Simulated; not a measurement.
Consider the ligand exchange at a B–O bond: `CCOB(F)F` + `CC(=O)O` → `CC(=O)OB(F)F` + `CCO`.

Program: an electronic-structure code. Geometries: PBE0-D4/def2-TZVP. ΔE: electronic, gas phase. CBS: MP2 limit from def2 TZ/QZ plus the TZ coupled-cluster correction, frozen cores. DFT in def2-TZVPP. B3LYP here is the variant with VWN-RPA as its local correlation; programs differ in this. HSE06 is defined as in plane-wave codes. One conformer a species, not always the lowest.

| level | ΔE (kJ/mol) | difference from CCSD(T)/CBS |
| --- | --- | --- |
| LDA (SPW92) | 52.7 | 5.8 |
| PBE-D4 | 48.5 | 1.6 |
| revPBE-D4 | 46.5 | -0.4 |
| BLYP-D4 | 47.2 | 0.3 |
| r2SCAN-D4 | 48.7 | 1.8 |
| B97M-V | 47.4 | 0.5 |
| PBE0-D4 | 48.5 | 1.6 |
| B3LYP-D4 | 47.7 | 0.8 |
| r2SCAN0-D4 | 48.7 | 1.8 |
| HSE06-D4 | 48.4 | 1.5 |
| BHLYP-D4 | 48.0 | 1.1 |
| CAM-B3LYP-D4 | 49.1 | 2.2 |
| ωB97X-V | 48.3 | 1.4 |
| B2PLYP | 48.1 | 1.2 |
| PBE-QIDH | 48.7 | 1.8 |
| revPBE | 47.0 | 0.1 |
| BLYP | 47.4 | 0.5 |
| r2SCAN | 48.8 | 1.9 |
| B3LYP | 47.8 | 0.9 |
| r2SCANh | 48.7 | 1.8 |
| r2SCAN0 | 48.7 | 1.8 |
| HSE06 | 48.5 | 1.6 |
| BHLYP | 48.0 | 1.1 |
| CAM-B3LYP | 49.2 | 2.3 |
| LC-ωPBE | 49.8 | 2.9 |
| RPA@PBE/def2-TZVPP | 46.0 | -0.9 |
| HF/def2-SVP | 49.8 | 2.9 |
| MP2/def2-SVP | 52.2 | 5.3 |
| CCSD/def2-SVP | 50.6 | 3.7 |
| HF/def2-TZVPP | 46.0 | -0.9 |
| MP2/def2-TZVPP | 48.0 | 1.1 |
| SCS-MP2/def2-TZVPP | 46.9 | 0.0 |
| CCSD/def2-TZVPP | 46.5 | -0.4 |
| CCSD(T)/def2-TZVPP | 46.6 | -0.3 |
| HF/def2-QZVPP | 45.3 | -1.6 |
| MP2/def2-QZVPP | 47.9 | 1.0 |
| SCS-MP2/def2-QZVPP | 46.8 | -0.1 |
| HF/CBS(def2) | 45.2 | -1.7 |
| MP2/CBS(def2) | 48.2 | 1.3 |
| CCSD/CBS(def2) | 46.7 | -0.2 |
| CCSD(T)/CBS | 46.9 | 0 |

**Question.** What do rigid-rotor, harmonic-oscillator terms from PBE0-D4/def2-TZVP frequencies (298.15 K, 1 bar) make of the CCSD(T)/CBS value? (Estimate.)

**Answer.** The calculation gave: ΔZPE = -3.6 kJ/mol, ΔH = +44.4 kJ/mol, ΔS = -1 J/(mol·K), ΔG = +44.7 kJ/mol. Modes under 50 cm⁻¹ make the entropy rough.

Largest T1 diagnostic among the species: 0.015.

Leaving LDA and LC-ωPBE aside and taking each functional with its dispersion term where it has one, the values spread over 2.6 kJ/mol, from revPBE-D4 to CAM-B3LYP-D4. LDA lies +4.2 kJ/mol from PBE without D4. At CCSD(T), def2-SVP lies +4.0 kJ/mol from the extrapolated value and def2-TZVPP −0.3 kJ/mol.

CCSD(T)/CBS has its own doubt, a few kJ/mol and more with outer-core shells, so smaller differences from it don't rank the levels.

Wall times of runs on species here (8 to 11 atoms): BLYP-D4/def2-TZVPP single point (4 runs), 0.9 to 3.2 s each on 2 to 4 threads; PBE0-D4/def2-TZVPP single point (4 runs), 1.1 to 4.5 s each on 2 to 4 threads; B3LYP-D4/def2-TZVPP single point (4 runs), 1.5 to 7 s each on 2 to 4 threads; LC-wPBE/def2-TZVPP single point, 4.2 s on 4 threads; MP2/def2-QZVPP single point (4 runs), 8.5 to 38 s each on 2 to 4 threads; PBE0-D4/def2-TZVP vibrational analysis (4 runs), 43 s to 4.2 min each on 2 to 4 threads. They ran on Arm Neoverse N1 or Intel Xeon 6975P-C (where recorded). Some hosts were shared, so the times are rough. The program was a development build.
